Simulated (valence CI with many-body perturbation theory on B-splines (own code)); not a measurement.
## Energy levels of Sg92+

Method: valence CI with perturbative core correlation (CI+MBPT): four valence electrons over a frozen Dirac-Fock core [Ne], a basis of 11 s, 11 p, 10 d, 8 f, 5 g, 2 h functions for each j, with the one-electron correlation potential Σ1 (screened to all orders), the two-electron term Σ2, the three-electron term Σ3, Breit, model QED; selected single and double excitations, second order for the rest, scaled by the run's own slope (own B-spline code, finite nucleus).

No measured spectrum was set against this ion. As an estimate, large intervals hold to a few tenths of a per cent, small ones and those within an open d or f shell to about a per cent. Among the levels kept, up to 700 cm⁻¹ of a level comes from second order outside the variational space, and about a tenth of that is noise between levels of different J, which matters for small intervals.

Levels 1 to 45 of 174, with energies above the lowest level, (3s^2 3p1/2^2) J=0. "Leading %" is the weight of the configuration and term that name the level; weights of strongly mixed levels are sums over their largest components and can fall short. In the jj column 3d3/2^4 stands for four electrons in 3d with j = 3/2. Lifetimes count E1, E2, E3, M1 and M2 decay at the calculated energies, and are blank where another channel may lead or the interval is too uncertain; long ones can be off by a factor of two.

```csv
No.,Configuration,Term,J,E (Ry),Leading %,Leading jj,g,Lifetime
1,3s²3p²,³P,0,0.00,67,3s^2 3p1/2^2 (100 %),,
2,3s²3p²,³P,1,160.50,100,3s^2 3p1/2 3p3/2 (100 %),1.474,17.5 ps
3,3s²3p²,¹D,2,161.43,66,3s^2 3p1/2 3p3/2 (100 %),1.135,170 ps
4,3s3p³,³P°,2,183.37,48,3s 3p1/2^2 3p3/2 (96 %),1.455,12.9 ps
5,3s3p³,¹P°,1,185.75,22,3s 3p1/2^2 3p3/2 (68 %),1.020,90.2 fs
6,3s²3p3d,³F°,2,186.06,73,3s^2 3p1/2 3d3/2 (97 %),0.753,32.3 ps
7,3s²3p3d,³D°,1,192.49,34,3s^2 3p1/2 3d3/2 (68 %),0.912,5.80 fs
8,3s3p²3d,³D,1,209.55,48,3s 3p1/2^2 3d3/2 (100 %),0.460,6.94 ps
9,3s3p²3d,³D,2,210.49,30,3s 3p1/2^2 3d3/2 (100 %),1.079,6.39 ps
10,3s²3p3d,³P°,2,219.62,48,3s^2 3p1/2 3d5/2 (99 %),1.264,409 fs
11,3s²3p3d,³F°,3,219.95,46,3s^2 3p1/2 3d5/2 (100 %),1.081,492 fs
12,3s3p²3d,³D,3,242.57,39,3s 3p1/2^2 3d5/2 (100 %),1.309,481 fs
13,3s3p²3d,³D,2,244.35,26,3s 3p1/2^2 3d5/2 (100 %),1.031,452 fs
14,3s²3p²,³P,2,323.05,66,3s^2 3p3/2^2 (99 %),1.301,4.30 ps
15,3s²3p²,¹S,0,325.41,66,3s^2 3p3/2^2 (99 %),,5.34 ps
16,3s3p³,³D°,2,342.40,50,3s 3p1/2 3p3/2^2 (93 %),1.491,64.5 fs
17,3s3p³,³D°,3,344.74,94,3s 3p1/2 3p3/2^2 (94 %),1.289,94.6 fs
18,3s3p³,³P°,0,345.52,75,3s 3p1/2 3p3/2^2 (75 %),,69.6 fs
19,3s3p³,¹D°,2,346.89,44,3s 3p1/2 3p3/2^2 (57 %),1.105,31.8 fs
20,3s3p³,³P°,1,347.32,22,3s 3p1/2 3p3/2^2 (65 %),1.215,49.6 fs
21,3s3p³,³P°,1,349.26,36,3s 3p1/2 3p3/2^2 (99 %),1.302,9.09 fs
22,3s²3p3d,³F°,3,351.17,49,3s^2 3p3/2 3d3/2 (95 %),1.053,13.7 fs
23,3s²3p3d,³P°,0,352.68,75,3s^2 3p3/2 3d3/2 (75 %),,8.28 fs
24,3s²3p3d,³P°,1,352.73,34,3s^2 3p3/2 3d3/2 (65 %),1.130,6.27 fs
25,3s3p³,¹D°,2,352.98,33,3s^2 3p3/2 3d3/2 (51 %),1.038,5.23 fs
26,3s3p²3d,⁵F,2,366.74,36,3s 3p1/2 3p3/2 3d3/2 (89 %),1.067,363 fs
27,3s3p²3d,⁵D,0,367.29,77,3s 3p1/2 3p3/2 3d3/2 (97 %),,1.78 ps
28,3s3p²3d,⁵D,1,367.52,47,3s 3p1/2 3p3/2 3d3/2 (100 %),1.073,452 fs
29,3s3p²3d,⁵F,3,368.19,39,3s 3p1/2 3p3/2 3d3/2 (100 %),1.091,390 fs
30,3s3p²3d,³G,4,370.24,33,3s 3p1/2 3p3/2 3d3/2 (99 %),1.111,4.34 ps
31,3p⁴,³P,2,370.51,32,3s 3p1/2 3p3/2 3d3/2 (50 %),1.251,46.2 fs
32,3s3p²3d,³F,2,371.61,48,3s 3p1/2 3p3/2 3d3/2 (82 %),0.898,29.4 fs
33,3p⁴,¹S,0,372.39,35,3p1/2^2 3p3/2^2 (53 %),,40.9 fs
34,3s3p²3d,¹F,3,372.89,26,3s 3p1/2 3p3/2 3d3/2 (100 %),1.086,11.9 fs
35,3s3p²3d,³P,1,373.55,22,3s 3p1/2 3p3/2 3d3/2 (100 %),1.257,11.2 fs
36,3s3p²3d,³G,3,373.75,27,3s 3p1/2 3p3/2 3d3/2 (100 %),1.057,11.5 fs
37,3s3p²3d,³D,1,373.91,41,3s 3p1/2 3p3/2 3d3/2 (100 %),1.108,10.8 fs
38,3s3p²3d,³D,2,374.55,16,3s 3p1/2 3p3/2 3d3/2 (80 %),1.215,7.65 fs
39,3s²3d²,³F,2,376.86,23,3s 3p1/2 3p3/2 3d3/2 (47 %),0.981,5.75 fs
40,3s3p²3d,³D,1,377.47,35,3s 3p1/2 3p3/2 3d3/2 (100 %),0.994,5.58 fs
41,3s²3d²,³P,0,377.89,25,3s^2 3d3/2^2 (39 %),,7.09 fs
42,3s²3p3d,³F°,4,379.53,99,3s^2 3p3/2 3d5/2 (99 %),1.221,10.8 ps
43,3s²3p3d,¹D°,2,380.81,45,3s^2 3p3/2 3d5/2 (99 %),1.191,552 fs
44,3s²3d²,³F,2,381.40,32,3s 3p1/2 3p3/2 3d3/2 (49 %),0.893,3.84 fs
45,3s²3p3d,³D°,3,382.93,68,3s^2 3p3/2 3d5/2 (98 %),1.202,245 fs
```

The ionisation energy to 3s²3p ²P°1/2 of the next ion comes out as 16590 eV (NIST: 16600 ± 400 eV (theoretical)). All 174 levels together are meant to be complete up to 584.38 Ry.

Cost: the run behind this took 2.2 min of wall time on one thread of AMD EPYC 7R43 (Zen 3). The host was shared with other jobs, which can slow a run.
